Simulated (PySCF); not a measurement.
# Electric field gradients of SMILES [SiH3][O][Nb](=[Se])([O][SiH3])[O][SiH3], H$_{9}$NbO$_{3}$SeSi$_{3}$

Bonds: Nb1-Se2, Nb1-O3, Nb1-O8, Nb1-O13, O3-Si4, O8-Si9, O13-Si14. Si4 carries H5, H6, H7; Si9 carries H10, H11, H12; Si14 carries H15, H16, H17.

Method: field gradients with picture change at PBE0/pcSseg-1 (x2c-TZVPall-2c with s functions decontracted on Nb, x2c-TZVPall-2c with s functions decontracted on Se, pcSseg-1 with s functions decontracted on Si), 2c X2C, spin–orbit coupling included (SNSO), gas phase, Gaussian nuclear model, PBE0-D3(BJ)/def2-SVP geometry; PySCF 2.14.0.

Quadrupole moments (barn): 93Nb -0.32, 17O -0.02558. Density functionals give field gradients at transition metals only roughly, most of all for d10 centres.

Question: Give Vzz, the asymmetry η and eQq/h.

Answer: 
```json
{"nucleus": "93Nb", "atoms": "Nb1", "Vzz (au)": "0.593", "η": "0.10", "eQq/h (MHz)": "-44.6"}
{"nucleus": "17O", "atoms": "O3/O8/O13", "Vzz (au)": "0.762", "η": "0.07", "eQq/h (MHz)": "-4.58"}
```

Question: What do the heavy atoms' gradients become without picture change?

Answer: 
```json
{"atoms": "Nb1", "with picture change": "0.593", "without": "0.702"}
{"atoms": "Se2", "with picture change": "-0.593", "without": "-0.613"}
```

Vzz in au. Without picture change the untransformed operator acts on decoupled orbitals, whose amplitude near the nucleus is too large.

Cost: the PySCF run behind this (17 atoms in its input) took 18 min on one thread of Arm Neoverse V2, with a peak memory of 2.8 GiB. The host was shared with other jobs.
